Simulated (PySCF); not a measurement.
An unknown gives this computed stick spectrum. Computed with TDDFT wB97X-D/def2-SVPD, vertical, gas phase, core orbitals frozen in the response in PySCF. Geometries: GFN2-xTB, one conformer each.

```json
{"state": "S1", "E (eV)": "6.13", "λ (nm)": "202.4", "f": "0.256"}
{"state": "S2", "E (eV)": "6.52", "λ (nm)": "190.1", "f": "0.0028"}
{"state": "S3", "E (eV)": "7.00", "λ (nm)": "177.2", "f": "0.011"}
{"state": "S4", "E (eV)": "7.23", "λ (nm)": "171.5", "f": "0.032"}
{"state": "S5", "E (eV)": "7.59", "λ (nm)": "163.3", "f": "0.0049"}
{"state": "S6", "E (eV)": "7.84", "λ (nm)": "158.1", "f": "0.037"}
{"state": "S7", "E (eV)": "7.91", "λ (nm)": "156.7", "f": "0.0052"}
{"state": "S8", "E (eV)": "8.18", "λ (nm)": "151.6", "f": "0.161"}
```

Triplets computed (Tamm–Dancoff): 4.07, 5.49, 6.48 eV.

Orbital energies (eV): HOMO-3 -12.02, HOMO-2 -11.70, HOMO-1 -9.89, HOMO -8.10, LUMO 2.10, LUMO+1 2.50, LUMO+2 3.01.

Task: Which candidate is it? All have the formula C6H8O.
A. `CCc1ccco1`
B. `C(#CCCC)C=O`
C. `C(=C/CCO)/C#C`

Result: A. Its S1, at 6.13 eV, is the highest among the candidates; the nearest of the others has S1 at 5.51 eV. S1 is HOMO→LUMO (90%). Löwdin shares by element: HOMO carbon 80% or more (atoms not listed hold the other 20%); LUMO carbon 41% or more, oxygen 15% (atoms not listed hold the other 44%). At the same level the other candidates give, for their lowest levels:
- `CCCC#CC=O`: 3.95 eV (f 0.000); 4.75 eV (f 0.000); 5.71 eV (f 0.181); 6.99 eV (f 0.000); 7.56 eV (f 0.006); T1 3.40 eV; HOMO -9.83, LUMO -0.03 eV
- `C#C/C=C\CCO`: 5.51 eV (f 0.092); 5.66 eV (f 0.195); 6.29 eV (f 0.001); 6.59 eV (f 0.006); 7.13 eV (f 0.003); T1 3.59 eV; HOMO -8.88, LUMO 0.71 eV

Shape of the structure used: `[CH3:1][CH2:2][c:3]1[cH:4][cH:5][cH:6][o:7]1`: C1–C2–C3–C4 -95°.

Time and hardware: 3 timed runs behind this (TDDFT wB97X-D/def2-SVPD; inputs of 15 atoms) took 27 to 51 s of wall time each, on one thread of Intel Xeon Platinum 8259CL (where recorded). Some hosts were shared with other jobs, which can slow a run.
